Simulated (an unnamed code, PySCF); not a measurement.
CH9AlO2Si2, triplet, at the geometry of the source list (a higher spin typed on purpose: for a closed-shell molecule this is an excited state), with bond 14-12 at 1.8 times its length. Base run: CASSCF(2,4)/STO-3G in PySCF.

Input for PySCF:
```python
from pyscf import gto, scf, mcscf
import numpy

mol = gto.Mole()
mol.atom = '''
    Al    0.239100    0.350800    0.319700
    C     1.122100    1.705400    1.469400
    H     1.771100    1.241900    2.212400
    H     0.382500    2.313800    1.991400
    H     1.727500    2.390300    0.874700
    O    -0.904900    0.822900   -0.817600
    Si   -2.004100    1.221900   -1.946300
    H    -3.321900    0.906300   -1.390500
    H    -1.731600    0.450400   -3.159300
    H    -1.841200    2.659700   -2.179500
    O     0.603900   -1.285300    0.445700
    Si    0.922300   -2.878500    0.525400
    H    -0.330400   -3.557300    0.866300
    H     2.740840   -3.193500    2.412880
    H     1.433100   -3.288900   -0.785700
'''
mol.basis = 'sto-3g'
mol.charge = 0
mol.spin = 2
mol.verbose = 4
mol.build()

mf = scf.ROHF(mol)
mf.kernel()
mc = mcscf.CASSCF(mf, 4, 2)
mc.fix_spin_(ss=2.0)
mc.kernel()
occ = numpy.linalg.eigvalsh(mc.fcisolver.make_rdm1(mc.ci, mc.ncas, mc.nelecas))[::-1]
ss = mc.fcisolver.spin_square(mc.ci, mc.ncas, mc.nelecas)[0]
print('natural occupations', occ.round(4), ' <S^2>', round(ss, 4))
```

Programs used: unnamed code, PySCF; a row that names a program was run with it.

Each row names what was changed in the base input (with any setting that the change needs).

```
change                                                ΔE vs base (kcal/mol)            natural occupations  <S^2> of the state
----------------------------------------------------  ---------------------  -----------------------------  ------------------
base                                                                  0.000            1.00 1.00 0.00 0.00                2.00
state_average = 2 states                                         (withheld)                              -                   -
orbitals = fixed (CASCI)                                              0.000            1.00 1.00 0.00 0.00                2.00
conv_tol = 1e-5                                                       0.000            1.00 1.00 0.00 0.00                2.00
active space = 4 electrons, 4 orbitals                                -7.44            1.99 1.00 1.00 0.01                2.00
orbitals = fixed (CASCI); correction = SC-NEVPT2                     -145.1            1.00 1.00 0.00 0.00                2.00
active space = 10 electrons, 9 orbitals                          (withheld)                     (withheld)                2.00
solver = newton                                                       0.000            1.00 1.00 0.00 0.00                2.00
correction = SC-NEVPT2                                               -145.1            1.00 1.00 0.00 0.00                2.00
active space = 4 electrons, 6 orbitals                                -7.96  1.98 1.00 1.00 0.01 0.00 0.00                2.00
code = unnamed; correction = SC-NEVPT2, all electrons                 -145.0                              -                   -
```

What belongs in the gaps?


- state_average = 2 states, ΔE vs base (kcal/mol): 6.32
- active space = 10 electrons, 9 orbitals, ΔE vs base (kcal/mol): -30.86
- active space = 10 electrons, 9 orbitals, natural occupations: 1.99 1.99 1.98 1.97 1.01 1.00 0.03 0.02 0.01

Active orbitals are taken around the Fermi level unless the row says otherwise; CASSCF can end in different local minima, and two programs can end on different orbitals. State-averaged rows give the lowest state.

Open shells are given as the SCF converged; they aren't shown to be the lowest states, and a large step between rows can be another state.

The unnamed code warned in this series: the state or the total is in doubt.
